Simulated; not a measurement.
A set of 12 reactions (substitution), with CCSD(T)/CBS values in kJ/mol:

```
                                                                         reaction     ΔE
                                 `C[CH2][Mg][Cl]` + `OCF` → `CCOCF` + `[MgH][Cl]`   42.1
              `CB(O[SiH3])O[SiH3]` + `NB(Cl)Cl` → `CNB(Cl)Cl` + `[SiH3]OBO[SiH3]`   68.5
                                      `CCCC(O)CCC` + `CCO` → `CCOCC` + `CCCC(C)O`   28.9
                                  `C=CC(=N)F` + `N[SiH3]` → `C=CN[SiH3]` + `N=CF`   44.2
                  `CC1(C)C=C1F` + `CO[Si](F)(F)S` → `CO[Si](F)(F)SC` + `CC1C=C1F`   21.9
                                      `CC(=N)[SiH3]` + NH₃ → `N=C(N)[SiH3]` + CH₄  -14.2
`[CH3][Al]([NH2])[Cl]` + `[Cl][SnH2][SeH]` → `C[Se][SnH2][Cl]` + `[NH2][AlH][Cl]`   51.5
                           `C[Se][SiH3]` + `FB(S)Cl` → `CSB(F)Cl` + `[SiH3][SeH]`   -0.1
                                          `C=CC(=N)F` + `BN` → `BNC(=N)F` + `C=C`   28.3
    `C[As](C)[SiH3]` + `[OH][Al]([OH])[F]` → `C[O][Al]([OH])[F]` + `C[AsH][SiH3]`   77.7
                                  `OC[SiH2][SeH]` + `BN` → `BNCO` + `[SiH3][SeH]`   20.2
             `COC(C)=O` + `[OH][Ga]([OH])[OH]` → `C[O][Ga]([OH])[OH]` + `CC(=O)O`   20.4
```

Gas-phase electronic energies from the program, PBE0-D4/def2-TZVP geometries. CCSD(T)/CBS is the MP2 limit (def2-TZVPP, def2-QZVPP) plus CCSD(T) − MP2 in def2-TZVPP, frozen cores. This one scheme is used for every species. DFT in def2-TZVPP. B3LYP here is the variant with VWN-RPA as its local correlation; programs differ in this. Elements past krypton have def2 core potentials. For As, Ga, Mg, Se, Sn outer-core shells are correlated without core-valence functions, which leaves a few kJ/mol of doubt a bond. Scalar relativity is left out up to krypton. One conformer a species, not always the lowest.

Give the mean, mean absolute and largest difference (level minus CCSD(T)/CBS, kJ/mol) for: PBE-D4, r2SCAN-D4, PBE0-D4, ωB97X-V, ωB97M-V, PBE0, B3LYP, HF/def2-TZVPP, CCSD/def2-TZVPP, CCSD(T)/def2-TZVPP, HF/def2-QZVPP, SCS-MP2/def2-QZVPP, HF/CBS(def2), MP2/CBS(def2). (Best estimate.)

Computed: 
| level | mean | mean absolute | largest |
| --- | --- | --- | --- |
| PBE-D4 | -3.6 | 4.0 | -14.3 |
| r2SCAN-D4 | -2.9 | 4.7 | -15.7 |
| PBE0-D4 | -3.2 | 4.0 | -11.7 |
| ωB97X-V | -5.0 | 5.0 | -16.7 |
| ωB97M-V | -2.4 | 3.6 | -10.1 |
| PBE0 | -3.6 | 4.4 | -12.5 |
| B3LYP | -5.6 | 6.1 | -15.7 |
| HF/def2-TZVPP | -9.0 | 9.0 | -25.0 |
| CCSD/def2-TZVPP | -1.7 | 2.7 | -7.7 |
| CCSD(T)/def2-TZVPP | -1.1 | 2.1 | -6.5 |
| HF/def2-QZVPP | -9.1 | 9.1 | -25.3 |
| SCS-MP2/def2-QZVPP | -1.1 | 1.5 | -4.4 |
| HF/CBS(def2) | -9.1 | 9.1 | -25.3 |
| MP2/CBS(def2) | 2.1 | 3.0 | 10.1 |

The largest T1 diagnostic in the set is 0.015, for `CC(=O)O` (customary mark 0.02).

CCSD(T)/CBS is a level of theory with its own doubt, and the functionals carry their triple-zeta basis error, so these figures describe this set and don't rank the functionals.

Wall times of runs on species here (3 to 24 atoms): PBE-D4/def2-TZVPP single point (45 runs), 0.3 to 7 s each on 2 to 4 threads, plus one NVIDIA H100 GPU for 4 of the runs; r2SCAN-D4/def2-TZVPP single point (45 runs), 0.6 to 11 s each on 2 to 4 threads, plus one NVIDIA H100 GPU for 4 of the runs; wB97X-V/def2-TZVPP single point (45 runs), 0.75 to 18 s each on 2 to 4 threads, plus one NVIDIA H100 GPU for 4 of the runs; CCSD(T)/def2-QZVPP single point (10 runs), 4.8 s to 5.7 min each on 2 to 4 threads, plus one NVIDIA H100 GPU for 4 of the runs; PBE0-D4/def2-TZVP relaxation (45 runs), 0.85 to 94 s each on 2 to 4 threads, plus one NVIDIA H100 GPU for 6 of the runs; PBE0-D4/def2-TZVP vibrational analysis (39 runs), 1.7 s to 4.9 min each on 2 to 4 threads, plus one NVIDIA H100 GPU for one of the runs. They ran on various AMD EPYC, Arm Neoverse and Intel Xeon processors (where recorded). Some hosts and some GPUs were shared with other jobs. The program was a development build.
